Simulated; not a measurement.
Reaction (formal exchange of groups at a B–Cl bond): `F[B-]1(Cl)OC(C(F)(F)F)=CC(C(F)(F)F)=[O+]1` + CH₄ → `C[B-]1(F)OC(C(F)(F)F)=CC(C(F)(F)F)=[O+]1` + HCl

Gas-phase electronic energies from the program, PBE0-D4/def2-TZVP geometries. CCSD(T)/CBS adds triple-zeta CCSD(T) − MP2 to the extrapolated MP2 energy (def2 sets, frozen cores). This one scheme is used for every species. DFT in def2-TZVPP.

Task: Is it downhill or uphill in electronic energy at CCSD(T)/CBS, and by how much? (An estimate is asked.)

Result: the program gave: Uphill: ΔE = +77.1 kJ/mol.

Task: What do these levels give: revPBE-D4, r2SCAN-D4, B97M-V, BHLYP-D4, CAM-B3LYP-D4, r2SCANh, LC-ωPBE, RPA@PBE/def2-TZVPP, CCSD(T)/def2-SVP, CCSD/def2-TZVPP, CCSD(T)/def2-TZVPP, CCSD/CBS(def2)? (Estimate.)

Result: The calculation gave: revPBE-D4 81.9, r2SCAN-D4 83.3, B97M-V 84.2, BHLYP-D4 81.9, CAM-B3LYP-D4 78.0, r2SCANh 82.9, LC-ωPBE 75.3, RPA@PBE/def2-TZVPP 70.3, CCSD(T)/def2-SVP 82.1, CCSD/def2-TZVPP 74.6, CCSD(T)/def2-TZVPP 75.6, CCSD/CBS(def2) 76.1 kJ/mol.

Largest T1 diagnostic among the species: 0.015.

At CCSD(T), def2-SVP lies +5.0 kJ/mol from the extrapolated value and def2-TZVPP −1.5 kJ/mol. Leaving LDA and LC-ωPBE aside and taking each functional with its dispersion term where it has one, the values spread over 6.2 kJ/mol, from CAM-B3LYP-D4 to B97M-V.

Wall times of runs on species here (2 to 20 atoms): revPBE-D4/def2-TZVPP single point (4 runs), 0.2 to 3.7 s each on 2 to 11 threads, plus one NVIDIA H100 GPU for 2 of the runs; CCSD(T)/def2-TZVPP single point (4 runs), 0.25 s to 1.9 min each on 2 to 11 threads, plus one NVIDIA H100 GPU for 2 of the runs. The processor was AMD EPYC 7R13 (where recorded). Some hosts were shared, and the program was a development build.
